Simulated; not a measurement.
Ionisation ladder of iridium, from Ir to Ir11+. Each ion is in the ground configuration listed by NIST, and IE = E(next ion) - E(this ion). Method: scalar-relativistic Kohn-Sham, PBEsol, spin-unpolarised, spherical densities, point nucleus; computed with a radial shooting solver on a logarithmic mesh with Libxc functionals.

\begin{tabular}{lrrrrrrr}
species & configuration & E (hartree) & IE, Delta-SCF (eV) & <r> HOMO (bohr) & IE, NIST (eV) & kind & error (eV) \\ \hline
Ir & [Xe] 4f14 5d7 6s2 & -17822.5034 & 9.929 & 2.88 & 8.967 & exp. & +0.962 \\
Ir+ & [Xe] 4f14 5d7 6s1 & -17822.1385 & 17.496 & 2.69 & 17.0 & semi-emp. & +0.496 \\
Ir2+ & [Xe] 4f14 5d7 & -17821.4955 & 30.574 & 1.62 & 28 & theory & +2.574 \\
Ir3+ & [Xe] 4f14 5d6 & -17820.3719 & 43.609 & 1.54 & 40 & theory & +3.609 \\
Ir4+ & [Xe] 4f14 5d5 & -17818.7694 & 57.649 & 1.48 & 57 & theory & +0.649 \\
Ir5+ & [Xe] 4f14 5d4 & -17816.6508 & 72.554 & 1.43 & 72 & theory & +0.554 \\
Ir6+ & [Xe] 4f14 5d3 & -17813.9845 & 88.221 & 1.38 & 89 & theory & -0.779 \\
Ir7+ & [Xe] 4f14 5d2 & -17810.7424 & 104.57 & 1.34 & 105 & theory & -0.4 \\
Ir8+ & [Xe] 4f14 5d1 & -17806.8996 & 121.53 & 1.30 & 123 & semi-emp. & -1.2 \\
Ir9+ & [Xe] 4f14 & -17802.4335 & 197.88 & 1.06 & 195 & semi-emp. & +3.1 \\
Ir10+ & [Kr] 4d10 4f14 5s2 5p5 & -17795.1614 & 219.04 & 1.04 & 217 & theory & +2.0 \\
Ir11+ & [Kr] 4d10 4f14 5s2 5p4 & -17787.1119 & 240.58 & 1.03 & 240 & theory & +0.6 \\
\end{tabular}

Reference values: NIST Atomic Spectra Database (exp. = measured, semi-emp. = semi-empirical, theory = theoretical value adopted there). Errors are taken from the NIST values before rounding. The ionisation energy per charge of the ion left behind rises most, in proportion, at Ir9+ ([Xe] 4f14), from 13.503 to 19.788 eV. Against the entries that are not theoretical the mean signed error is +3.6 % and the largest +10.7 %. Spin polarisation and multiplet splitting are left out, so open shells lie too high by an amount that depends on their filling. Spin-orbit splitting is averaged out at the scalar-relativistic level.

Beside tabulated values, note that spin-unpolarised runs miss the spin-polarisation part of the exchange energy of open shells.

Run times: 13 timed runs behind this took 0.16 to 4.3 s of wall time each (median 0.17 s), on one thread (processor not recorded).
